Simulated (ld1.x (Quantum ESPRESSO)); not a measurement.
# revPBE RRKJ dataset for cobalt, scalar-relativistic all-electron reference.

ld1.x (Quantum ESPRESSO) 7.5 input, shortened:

```
&input
   title='Co', zed=27., rel=1, dft='REVPBE', iswitch=3,
   config='[Ar] 3d7.5 4s1.5 4p0'
 /
 &inputp
   pseudotype=2, tm=.false., rho0=0.01, lloc=1,
   nlcc=.true., rcore=0.60
 /
3
3S  1  0   2.00   0.00  0.70  0.70  0.0
3D  3  2   7.50   0.00  0.85  0.85  0.0
3P  2  1   6.00   0.00  0.70  0.70  0.0
 &test
   configts(1)='3s2 3p6 3d7.5 4s1.5 4p0'
 /
```

Occupied shells without a wave of their own: 4s. They enter only through the test configuration that unscreens the potential, and ld1.x also counts them in the model core charge.

Problem. Does the generator finish with these settings?

Solution. Yes, a potential is produced.

Problem. Estimate the cutoffs (Ry, on a coarse ladder) from which the occupation-weighted sum of valence levels, in a spherical-Bessel basis at the reference potential, stays within 10 and 1 mRy of its value at 400 Ry.

Solution. 300 Ry and over 300 Ry.

Problem. What does a ghost test show?

Solution. No extra level below or beside the all-electron valence levels (s, d, p, f tested).

Problem. Tests: 3s2 3p6 3d7 4s2 4p0; 3s2 3p6 3d7 4s1 4p0; 3s2 3p6 3d7 4s0 4p0; 3s2 3p6 3d7 4s1.5 4p0; 3s2 3p6 3d7 4s0 4p1; 3s2 3p6 3d7 4s1 4p1; 3s1 3p6 3d7 4s2 4p0. Which has the largest error in its energy relative to the reference configuration, and how large is it?

Solution. 3s2 3p6 3d7 4s0 4p0, with -527 meV (all-electron minus pseudo) on +26.52 eV.

ld1.x takes every shell without a wave as core, so the model core holds the 4s electrons as well and exchange and correlation see them twice. This cancels in the reference configuration, but the file is broken for other ones, and its errors say nothing about a proper core correction.

Time and hardware: the run behind this needed 1.9 s (wall time) on one thread (processor not recorded).
